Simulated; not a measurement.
`C[O][Ga]([F])[GaH2]` + H₂S → `C[O][Ga]([F])[SH]` + `[GaH3]`  (cleavage of the Ga–Ga bond)

Gas-phase electronic energies from the program, PBE0-D4/def2-TZVP geometries. CCSD(T)/CBS is the MP2 limit (def2-TZVPP, def2-QZVPP) plus CCSD(T) − MP2 in def2-TZVPP, frozen cores. This one scheme is used for every species. Functionals use def2-TZVPP. HSE06 is defined as in plane-wave codes. For Ga outer-core shells are correlated without core-valence functions, which leaves a few kJ/mol of doubt a bond. Scalar relativity is left out up to krypton. One conformer a species, not always the lowest.

```
             level  ΔE (kJ/mol)  difference from CCSD(T)/CBS
         r2SCAN-D4        -32.7                         -3.2
            B97M-V        -40.9                        -11.4
            B2PLYP        -30.8                         -1.3
          PBE-QIDH        -36.6                         -7.1
              BLYP        -18.7                         10.8
             HSE06        -28.3                          1.2
           LC-ωPBE        -35.5                         -6.0
  CCSD(T)/def2-SVP        -41.3                        -11.8
SCS-MP2/def2-TZVPP        -37.5                         -8.0
    CCSD/CBS(def2)        -29.4                          0.1
       CCSD(T)/CBS        -29.5                            0
```

Largest T1 diagnostic among the species: 0.015.

In def2-TZVPP, CCSD(T) changes the Hartree–Fock value by +11.5 kJ/mol (the triples alone add −0.1 kJ/mol) and MP2 changes it by +5.9 kJ/mol. From PBE to PBE0 (25 % exact exchange), in def2-TZVPP and without D4, ΔE moves by −6.9 kJ/mol.

CCSD(T)/CBS has its own doubt, a few kJ/mol and more with outer-core shells, so smaller differences from it don't rank the levels.

Wall times of runs on species here (3 to 10 atoms): PBE0-D4/def2-TZVPP single point (4 runs), 0.25 to 7.5 s each on 2 threads; PBE0-D4/def2-TZVP vibrational analysis (4 runs), 2.9 to 83 s each on 2 threads, plus one NVIDIA H100 GPU for 2 of the runs. The processor was AMD EPYC 7R13 (where recorded). Some hosts and some GPUs were shared, and the program was a development build.
